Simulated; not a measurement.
Polarisability of the astatine ion At7+, [Xe] 4f14 5d10, at imaginary frequency. Calculated with a radial shooting solver on a logarithmic mesh with Libxc functionals: scalar-relativistic Kohn-Sham, LDA (Slater exchange, VWN5 correlation), spin-unpolarised, spherical densities, finite nucleus; Fermi nuclear charge, rms radius 5.5391 fm. Response by self-consistent Sternheimer equations with the Hartree and adiabatic LDA kernel, the relativistic mass of each level held fixed and spin-orbit coupling left out.

w (hartree)  alpha1(iw) (bohr^3)  alpha2(iw) (bohr^5)
0.00266                    1.843                3.250
0.0143                     1.843                3.250
0.0360                     1.843                3.248
0.0697                     1.842                3.244
0.118                      1.839                3.232
0.186                      1.834                3.207
0.280                      1.822                3.156
0.413                      1.798                3.058
0.605                      1.751                2.885
0.892                      1.657                2.611
1.35                       1.479                2.232
2.12                       1.172                1.761
3.59                      0.7427                1.189
6.94                      0.3271               0.5621
17.5                     0.08652               0.1288

Static values: alpha1 = 1.843 bohr^3 (0.2731 angstrom^3; uncoupled 2.847), alpha2 = 3.250 bohr^5, alpha3 = 7.263 bohr^7. C6 = 7.517, C8 = 60.25, triple-dipole C9 = 9.955 atomic units. One-pole (London) frequency 4 C6 / (3 alpha1^2) = 2.951 hartree, against 4.538 for minus the highest occupied eigenvalue.

The run behind this needed 0.59 s (wall time) on one thread (processor not recorded).
